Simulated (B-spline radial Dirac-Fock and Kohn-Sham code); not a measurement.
U¹⁵⁺: scattering cross sections and density moments

System: the U¹⁵⁺ ion, 1s2 2s2 2p6 3s2 3p6 3d10 4s2 4p6 4d10 4f14 5s2 5p6 5d9.

These are calculated numbers from a radial B-spline solver; the model is configuration-average Dirac-Fock orbitals.

```
Sum of ⟨r⟩                          : 27.44 bohr
Sum of ⟨r²⟩                         : 16.59 bohr²
Sum of ⟨1/r⟩                        : 776.64 per bohr
Langevin diamagnetic susceptibility : -13.1 × 10⁻⁶ cm³/mol
Lamb shielding (α²/3)Σ⟨1/r⟩         : 13790 ppm
```

Coherent scattering is the Thomson cross section weighted by f₀², without anomalous dispersion; incoherent scattering is Klein-Nishina weighted by S. The Lamb formula is the non-relativistic shielding expression. Electron correlation is left out. A dash stands where the photon energy is too low for the approximation behind that column; near and below the binding energies the other columns are rough too.

```tsv
hν (keV)	coherent (b)	incoherent (b)	incoherent per electron (b)
2	3788	–	–
10	2078	9.495	0.123
17.4793	1214	15.93	0.207
20	1038	17.54	0.228
50	299.4	27.51	0.357
100	98.48	30.31	0.394
200	29.53	28.22	0.366
1000	1.453	16.03	0.208
```

Incoherent scattering overtakes coherent scattering between 200 and 1000 keV.
